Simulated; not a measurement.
Results of a calculation; reference values are marked as such.
Question: Neutral oganesson, [Rn] 5f14 6d10 7s2 7p6. Level of theory: non-relativistic Kohn-Sham, r2SCAN, spin-polarised, spherical densities, point nucleus; meta-GGA in the generalised Kohn-Sham scheme (a radial shooting solver on a logarithmic mesh with Libxc functionals). Every spin shell is full or empty, so the densities are truly spherical. Functionals are evaluated on that one density, not self-consistently. Rank these exchange functionals by their error against the exact value of the orbitals, and give that value: LDA, B88, PBE, revPBE, PW91, OPTX, SOGGA, G96, EV93, revTPSS.

Answer: Exact: -645.786 hartree. From best to worst, with 100 (|E| - |E exact|)/|E exact| (equal figures are ties): B88 0.00, PW91 -0.01, revPBE -0.31, PBE -0.37, G96 +0.44, EV93 -0.64, revTPSS -0.91, SOGGA -1.58, OPTX +2.28, LDA -3.23.

Timing: the run behind this took 0.38 s of wall time on one thread (processor not recorded).
